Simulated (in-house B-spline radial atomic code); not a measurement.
RPA and G0W0 for Md⁸⁺, [Rn] 5f7, highest spin, as one setting changes: the highest l of the empty states. Start: Hartree-Fock. A dash marks a level of low quasi-particle weight. Computed with a B-spline radial code for spherical atoms: all electrons, scalar-relativistic (spin-free one-electron X2C), finite nucleus, each spin shell either full or empty, empty states to the listed l with an (l + 1/2)⁻⁴ tail; G0W0 by contour deformation at full frequency.

Without the two-electron picture change, the correlation of inner shells comes somewhat too large for so heavy an element.

```
highest l of the empty states  RPA summed (Eh)  RPA extrapolated (Eh)  G0W0 level (eV)
                            5          -7.0818                -8.4973  6p down -142.89
                            6                ?                      ?                ?
                            7          -7.9013                -8.4926  6p down -142.93
                            8          -8.0687                -8.4659  6p down -142.92
                            9          -8.1685                -8.4379  6p down -142.91
                           10                ?                      ?                ?
                           11          -8.2703                -8.4043  6p down -142.90
```

(1) What belongs in the row for 10?

(2) What belongs in the row for 6?

Answers

(1) RPA summed (Eh): -8.2305; RPA extrapolated (Eh): -8.4185; G0W0 level (eV): 6p down -142.91.

(2) RPA summed (Eh): -7.612; RPA extrapolated (Eh): -8.5227; G0W0 level (eV): 6p down -142.95.

Run times: 7 timed runs behind this needed 5.8 to 12 s of wall time each (median 8.8 s), on one thread (processor not recorded).
